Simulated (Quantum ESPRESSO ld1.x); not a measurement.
Input (ld1.x (Quantum ESPRESSO 7.5)):

```
 &input
    atom='Pr',
    iswitch=1,
    rel=2,
    dft='RXC-VWN',
    config='[Ar] 3d10 4s1',
    rel_dist='average',
    verbosity='high',
    lsmall=.true.,
    prefix='ld1',
    max_out_wfc=37,
    file_charge='ld1.rho',
 /
```

Command: `OMP_NUM_THREADS=1 ld1.x < ld1.in > ld1.out`

It prints (banner and zero overlaps left out):

```
     Program LD1 v.7.5 starts

     --------------------------- All-electron run ----------------------------

     dirac relativistic calculation

     atomic number is 59.00
     dft =RXC-VWN   lsd =0 sic =0 latt =0  beta=0.20 tr2=1.0E-14
     Exchange-correlation= RXC-VWN
                           (   3   2   0   0   0   0   0)
     mesh =2087 r(mesh) = 100.53064 a.u. xmin = -8.00 dx = 0.00800
     1 Ry =  13.60569312 eV, c = 137.03599908

     n l j   nl                  e(Ry)          e(Ha)          e(eV)
     Spin orbit split results
     1 0 0.5 1S 1( 2.00)   -3132.626679084   -1566.313339542 -42621.5572645
     2 0 0.5 2S 1( 2.00)    -570.161170355    -285.080585177  -7757.4379145
     2 1 0.5 2P 1( 2.00)    -544.229016497    -272.114508248  -7404.6129871
     2 1 1.5 2P 1( 4.00)    -508.977833720    -254.488916860  -6924.9962120
     3 0 0.5 3S 1( 2.00)    -180.055510798     -90.027755399  -2449.7800250
     3 1 0.5 3P 1( 2.00)    -169.017486484     -84.508743242  -2299.6000535
     3 1 1.5 3P 1( 4.00)    -161.733884477     -80.866942238  -2200.5015998
     3 2 1.5 3D 1( 4.00)    -142.614355430     -71.307177715  -1940.3671549
     3 2 2.5 3D 1( 6.00)    -141.003143940     -70.501571970  -1918.4455058
     4 0 0.5 4S 1( 1.00)     -84.690933453     -42.345466726  -1152.2788509
     Averaged results
     1 0     1S 1( 2.00)   -3132.626679084   -1566.313339542 -42621.5572645
     2 0     2S 1( 2.00)    -570.161170355    -285.080585177  -7757.4379145
     2 1     2P 1( 6.00)    -520.728227979    -260.364113989  -7084.8684704
     3 0     3S 1( 2.00)    -180.055510798     -90.027755399  -2449.7800250
     3 1     3P 1( 6.00)    -164.161751812     -82.080875906  -2233.5344177
     3 2     3D 1(10.00)    -141.647628536     -70.823814268  -1927.2141655
     4 0     4S 1( 1.00)     -84.690933453     -42.345466726  -1152.2788509

     final scf error:  6.2E-15 reached in  19 iterations

     Etot =  -17493.544550 Ry,   -8746.772275 Ha, -238011.798775 eV

     Ekin =   18812.140736 Ry,    9406.070368 Ha,  255952.213835 eV
     Encl =  -40196.314908 Ry,  -20098.157454 Ha, -546898.725319 eV
     Eh   =    4205.492990 Ry,    2102.746495 Ha,   57218.647056 eV
     Exc  =    -314.863367 Ry,    -157.431684 Ha,   -4283.934347 eV
```

Run on one thread of a shared host, so times are rough (Intel(R) Xeon(R) Processor @ 2.60GHz): 0.46 s of CPU time, 1.3 s wall, 19 iterations on 2087 mesh points.
